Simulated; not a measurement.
Values are calculated unless marked as measured or tabulated.
Ts, configuration [Rn] 5f14 6d10 7s2 7p5 (a chosen configuration; the ground configuration is not known). Level of theory: scalar-relativistic Kohn-Sham, exchange-only r2SCAN, spin-unpolarised, spherical densities, finite nucleus; meta-GGA in the generalised Kohn-Sham scheme; Fermi nuclear charge, rms radius 6.13 fm (estimated from 0.836 A^(1/3) + 0.57 fm) (a radial shooting solver on a logarithmic mesh with Libxc functionals).

Local quantities along the radius. ELF = 1/(1 + alpha^2) is the electron localisation function; alpha = (tau - tau_W)/tau_unif compares the Pauli kinetic energy density with that of the uniform gas; 4 pi r^2 rho is in e/bohr. tau is taken from the large components.

r (bohr),ELF,alpha,4 pi r^2 rho
0.0008086,1.000,0.01411,75.07
0.001114,1.000,0.01937,98.83
0.001533,0.999,0.02803,125.9
0.002095,0.998,0.04293,153.1
0.002885,0.995,0.07249,177.1
0.003973,0.982,0.1365,190.8
0.005428,0.926,0.2836,188.8
0.007475,0.707,0.6433,172.5
0.01029,0.392,1.244,156.5
0.01418,0.361,1.329,166.0
0.01937,0.603,0.8120,208.6
0.02667,0.759,0.5642,248.0
0.03673,0.622,0.7802,230.4
0.05018,0.351,1.361,196.4
0.0691,0.552,0.9013,229.1
0.09516,0.677,0.6910,242.0
0.13,0.367,1.314,179.1
0.179,0.571,0.8675,191.5
0.2465,0.652,0.7306,163.5
0.3368,0.292,1.557,86.79
0.4638,0.632,0.7630,86.75
0.6388,0.518,0.9640,58.82
0.8727,0.464,1.075,33.02
1.202,0.563,0.8806,19.63
1.655,0.455,1.094,9.394
2.261,0.491,1.018,4.492
3.114,0.589,0.8347,1.989
4.288,0.436,1.137,0.5923
5.858,0.108,2.879,0.09407
8.067,0.005,14.48,0.005833

On this mesh the ELF has minima near r = 0.012, 0.050, 0.13, 0.34, 0.75, 1.9 bohr, which separate the shells, and maxima near 0.027 (0.76), 0.095 (0.68), 0.21 (0.69), 0.46 (0.63), 1.2 (0.56), 3.1 (0.59).

Self-consistent cycle (total energy in hartree, residual of the potential): 1: -52884.39112, 2e+01; 2: -52888.62516, 1e+01; 3: -52888.08803, 2e+00; 4: -52887.77214, 3e-01; 5: -52887.90823, 2e-02; 6: -52887.92722, 2e-03; 7: -52887.92780, 3e-04; 8: -52887.92795, 6e-05; 9: -52887.92794, 4e-06; 10: -52887.92794, 8e-07.

Timing: the run behind this took 0.16 s of wall time on one thread (processor not recorded).
